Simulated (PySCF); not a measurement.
Radial density of Bk⁷⁷⁺ (berkelium, charge +77)

UHF, [Ar] 3d2, high-spin 3F determinant. Calculation: PySCF 2.14, in an uncontracted even-tempered set (16 s from 27 bohr⁻², ratio 2.5; 13 p from 36 bohr⁻², ratio 2.5; 7 d from 36 bohr⁻², ratio 2.5; 4 f from 120 bohr⁻², ratio 2.7; 3 g from 190 bohr⁻², ratio 2.7); scalar relativity by spin-free X2C-1e.

| r (bohr) | 4πr²ρ (e/bohr) | 4πr²(ρα − ρβ) |
| --- | --- | --- |
| 0.0164 | 121.8 | 0.0808 |
| 0.0275 | 161.7 | 0.7901 |
| 0.0463 | 161.6 | 4.9845 |
| 0.0779 | 83.07 | 15.4934 |
| 0.131 | 91.16 | 14.7974 |
| 0.220 | 13.69 | 1.9144 |
| 0.371 | 0.09077 | 0.0155 |

Densities and radii are taken from the X2C orbitals without a picture-change correction, which distorts them close to the nucleus.

Spin-orbit coupling is strong in this species (close to jj coupling), so the high-spin LS determinant is a model state, not a physical level.
